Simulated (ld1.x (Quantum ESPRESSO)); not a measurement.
# Pseudopotential generation for Tm: ultrasoft, LDA (PZ), fully relativistic.

Tm (Z = 69), ultrasoft, made with ld1.x (Quantum ESPRESSO) 7.5 (LDA (PZ), fully relativistic). Core [Kr] 4d10 5s2, reference 4f12 5p6 5d1 6s2 6p0. Waves: 6s (bound): rcut 2.45, rcutus 2.75 bohr; 6s channel at 0.6 Ry: rcut 2.45, rcutus 2.75 bohr; 5p (bound): rcut 1.90, rcutus 2.30 bohr; 6p (bound, empty): rcut 1.90, rcutus 2.30 bohr; 5d (bound): rcut 1.55, rcutus 2.15 bohr; 5d channel at 1.65 Ry: rcut 1.55, rcutus 2.15 bohr; 4f (bound): rcut 0.65, rcutus 0.90 bohr; 4f channel at 0.9 Ry: rcut 0.65, rcutus 0.90 bohr. Local part: all-electron potential smoothed inside 1.70 bohr (lloc = -1). Core correction: none. Augmentation charge: PSQ, radius 0.65 bohr.

Open shells are filled in proportion to 2j + 1 (rel_dist='average').

All-electron outer shells of the reference configuration (LDA (PZ), scalar-relativistic, ld1.x):

```json
{"shell": "4d", "level (eV)": "-178.80", "outermost node (bohr)": "0.24", "outermost maximum (bohr)": "0.50"}
{"shell": "5s", "level (eV)": "-57.79", "outermost node (bohr)": "0.59", "outermost maximum (bohr)": "1.08"}
{"shell": "5p", "level (eV)": "-30.50", "outermost node (bohr)": "0.63", "outermost maximum (bohr)": "1.24"}
{"shell": "4f", "level (eV)": "-9.76", "outermost node (bohr)": "–", "outermost maximum (bohr)": "0.49"}
{"shell": "6s", "level (eV)": "-4.64", "outermost node (bohr)": "1.46", "outermost maximum (bohr)": "3.09"}
{"shell": "5d", "level (eV)": "-2.14", "outermost node (bohr)": "0.71", "outermost maximum (bohr)": "1.87"}
{"shell": "6p", "level (eV)": "-1.39", "outermost node (bohr)": "1.78", "outermost maximum (bohr)": "4.39"}
```

Question: Does this generation succeed?

Answer: No. ld1.x (Quantum ESPRESSO) 7.5 stopped with "find_q: too many iterations": no Bessel wave vectors were found that match the logarithmic derivative at the chosen radius.

The calculation behind this lasted 0.2 s of wall time on one thread (processor not recorded).
